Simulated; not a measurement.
Reactions of C₂H₇BSe, SMILES `CB(C)[SeH]`.

Isolated molecules relaxed with PBE0-D4/def2-TZVP; ΔE leaves out vibrations. CCSD(T)/CBS is the MP2 limit (def2-TZVPP, def2-QZVPP) plus CCSD(T) − MP2 in def2-TZVPP, frozen cores. This one scheme is used for every species. Functionals use def2-TZVPP. Open shells (•) are unrestricted, without spin–orbit coupling. Elements past krypton have def2 core potentials. For Se, Te outer-core shells are correlated without core-valence functions, which leaves a few kJ/mol of doubt a bond. Scalar relativity is left out up to krypton. Each species was taken in one conformer, which may not be the lowest.

```tsv
reaction	CCSD/CBS(def2) (kcal/mol)	LDA (SPW92) (kcal/mol)
`CB(C)[SeH]` + `[SiH3][TeH]` → `[SeH][SiH2][TeH]` + `CBC`	5.7	7.9
`CB(C)[SeH]` + `[OH][Al]([F])[Cl]` → `CB(C)Cl` + `[OH][Al]([F])[SeH]`	5.8	4.2
`CB(C)[SeH]` + `C1CO1` → `[SeH]C1CO1` + `CBC`	32.3	32.2
`CB(C)[SeH]` + `[SiH3]P` → `P[SiH2][SeH]` + `CBC`	5.7	7.9
`CB(C)[SeH]` + NH₃ → `CB(C)N` + H₂Se	-10.7	-12.9
`CB(C)[SeH]` → `C[B][SeH]`• + `[CH3]`•	105.4	120.2
`CB(C)[SeH]` + silanol → `CB(C)O[SiH3]` + H₂Se	-12.6	-12.4
```

Question: Give the CCSD(T)/CBS values in the same order. (Best estimate.)

Answer: Computed: 6.1, 5.9, 32.5, 6.2, -10.0, 107.6, -11.9 kcal/mol.

Largest T1 diagnostic: 0.014, for `C[B][SeH]`•.

Wall times of runs on species here (3 to 14 atoms): PBE0-D4/def2-TZVPP single point (18 runs), 0.35 to 6.5 s each; PBE0-D4/def2-TZVP vibrational analysis (18 runs), 3.1 s to 5.7 min each. They ran on 2 to 4 threads of various AMD EPYC, Arm Neoverse and Intel Xeon processors (where recorded). Some hosts were shared with other jobs. The program was a development build.
